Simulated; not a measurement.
## A barrier at the coupled-cluster level

Start structure (C$_{2}$H$_{9}$BFN, singlet), relaxed at PBE0-D4/def2-TZVP:

```tsv
atom	x (Å)	y (Å)	z (Å)
B1	0.1064	0.0145	-0.3113
N2	1.2284	-0.4042	0.4502
C3	-0.8748	-1.0695	-0.8853
C4	-0.1477	1.5510	-0.5154
H5	0.3809	-0.3970	2.0629
F6	-0.0314	-0.4029	2.9108
H7	1.9674	0.2363	0.6968
H8	1.5214	-1.3691	0.4710
H9	-1.8859	-0.9106	-0.4963
H10	-0.5910	-2.1014	-0.6639
H11	-0.9574	-0.9692	-1.9729
H12	-0.2040	1.7893	-1.5829
H13	-1.1202	1.8329	-0.0983
H14	0.6079	2.1999	-0.0655
```

The step: C₂H₈BN ([CH3][B]([CH3])[NH2]) + HF → C₂H₆BF ([CH3][B]([CH3])[F]) + NH₃ (still joined by a long B–N bond); bonds formed: B1–F6, N2–H5; bonds broken: H5–F6; bonds weakened to dative contacts: B1–N2. Program: an electronic-structure code. Basis: def2-TZVPP and def2-QZVPP. Cores are frozen in the correlated methods. Extrapolation: Hartree–Fock as exp(−7.88 √X), correlation as X^−2.97. Energies below are by CCSD(T) at an estimated basis limit (MP2 extrapolated from triple and quadruple zeta, plus CCSD(T) − MP2 in triple zeta).

(1) What are the electronic barrier and the energy of the step, from the start structure to the end structure? (To be estimated.)

No T1 diagnostic of these runs exceeds 0.012.

## Answers

(1) The calculation gives: Barrier 73.9 kJ/mol; step energy -54.1 kJ/mol (downhill); reverse barrier, their difference, 128.0 kJ/mol. Barrier and step energy count from the start structure, the reverse barrier from the end structure.

The saddle point: One imaginary mode of 865i cm⁻¹.
```
 pair  start (Å)  saddle (Å)  end (Å)
B1–F6       3.25        1.86     1.41
N2–H5       1.82        1.31     1.02
B1–N2       1.42        1.53     1.68
H5–F6       0.94        1.12     2.58
```

Zero-point energy (harmonic, PBE0-D4): ZPE is 308.0 kJ/mol at the start and 302.1 kJ/mol at the saddle, so the barrier goes from 73.9 to 68.1 kJ/mol.

Steps of this kind, hydrogen fluoride cutting a network bond, underlie vapour etching and the fluorination step of atomic layer etching.

Labels in which every atom is bracketed show which atoms are joined, not bond orders.

For scale, one of the runs: CCSD(T)/def2-TZVPP, 281 basis functions (an equivalent command: `dft run in.yaml --threads 8`). Hardware: 8 CPU threads, shared host. Wall time 2.8 min; peak host memory 8.7 GiB.
